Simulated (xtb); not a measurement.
Sn(H)(F)2(OMe) (CH4F2OSn), SMILES C[O][SnH]([F])[F]. All values are semi-empirical tight-binding results from xtb (GFN2-xTB unless named), good for trends rather than for accurate numbers. Geometry: GFN2-xTB. Other conformers were not sampled.

Optimised geometry:

Bonds (Å): Sn1–F2 1.952, Sn1–F3 1.925, Sn1–O4 1.954, Sn1–H6 1.696, O4–C5 1.413, C5–H7 1.091, C5–H8 1.091, C5–H9 1.092. Angles (°): F2–Sn1–F3 106.7, F2–Sn1–O4 103.0, F2–Sn1–H6 107.5, F3–Sn1–O4 103.2, F3–Sn1–H6 107.2, O4–Sn1–H6 127.7, Sn1–O4–C5 124.8, O4–C5–H7 104.8, O4–C5–H8 111.7, O4–C5–H9 112.5, H7–C5–H8 109.2, H7–C5–H9 108.7, H8–C5–H9 109.7.
Charge 0, spin multiplicity 1.

For metal compounds this method's bond lengths and energies can be far off.

Q: Estimate the properties. (An estimate is asked for; the answer gives what the named calculation found.)

A: 
```yaml
orbital_gap: 3.67 eV
zero_point_energy: 29.5 kcal/mol
G − E(el) at 298.15 K (modified RRHO): 7.8 kcal/mol
```

Computed atomic charges and the Wiberg bond orders between heavy atoms:
charges (e) Sn1 0.53, F2 -0.29, F3 -0.26, O4 -0.32, C5 0.04, H6 0.11, H7 0.08, H8 0.04, H9 0.06. Bond orders Sn1–F2 0.86, Sn1–F3 0.88, Sn1–O4 0.84, O4–C5 0.99.
